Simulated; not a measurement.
All-electron atom: Rn2+ in [Xe] 4f14 5d8 6s2 6p4 5f2 (not the ground configuration). All-electron calculation, scalar-relativistic Kohn-Sham, Wu-Cohen GGA, spin-unpolarised, spherical densities, finite nucleus; Fermi nuclear charge, rms radius 5.6915 fm. Program: a radial shooting solver on a logarithmic mesh with Libxc functionals.

Local quantities along the radius. ELF = 1/(1 + alpha^2) is the electron localisation function; alpha = (tau - tau_W)/tau_unif compares the Pauli kinetic energy density with that of the uniform gas. tau is taken from the large components.

r (bohr)	ELF	alpha
0.0009361	1.000	0.02149
0.001289	0.999	0.02420
0.001775	0.999	0.02850
0.002425	0.999	0.03534
0.00334	0.998	0.04744
0.004563	0.995	0.06938
0.006284	0.987	0.1157
0.008585	0.954	0.2191
0.01182	0.811	0.4820
0.01628	0.481	1.039
0.02224	0.336	1.406
0.03063	0.530	0.9415
0.04185	0.734	0.6018
0.05763	0.636	0.7564
0.07936	0.354	1.351
0.1084	0.548	0.9078
0.1493	0.699	0.6567
0.204	0.339	1.398
0.2809	0.525	0.9503
0.3868	0.704	0.6478
0.5285	0.383	1.270
0.7278	0.492	1.016
0.9942	0.583	0.8452
1.369	0.330	1.424
1.871	0.488	1.025
2.576	0.395	1.238
3.547	0.052	4.280
4.846	0.003	17.87
6.674	0.000	60.33
9.118	0.000	329.1

On this mesh the ELF has minima near r = 0.022, 0.079, 0.24, 0.62, 1.4 bohr, which separate the shells, and maxima near 0.042 (0.73), 0.15 (0.70), 0.39 (0.70), 0.85 (0.63), 2.2 (0.52).

Self-consistent cycle (total energy in hartree, residual of the potential): 1: -23524.27768, 2e+01; 2: -23537.87215, 8e+00; 3: -23540.24378, 1e+00; 4: -23539.99526, 6e-01; 5: -23540.04572, 2e-01; 6: -23540.05887, 6e-02; 7: -23540.05989, 1e-02; 8: -23540.05994, 1e-03; 9: -23540.05996, 1e-04; 10: -23540.05996, 5e-05; 11: -23540.05996, 1e-05; 12: -23540.05996, 9e-07; 13: -23540.05996, 1e-07; 14: -23540.05996, 1e-08.

The run behind this took 0.25 s of wall time on one thread (processor not recorded).
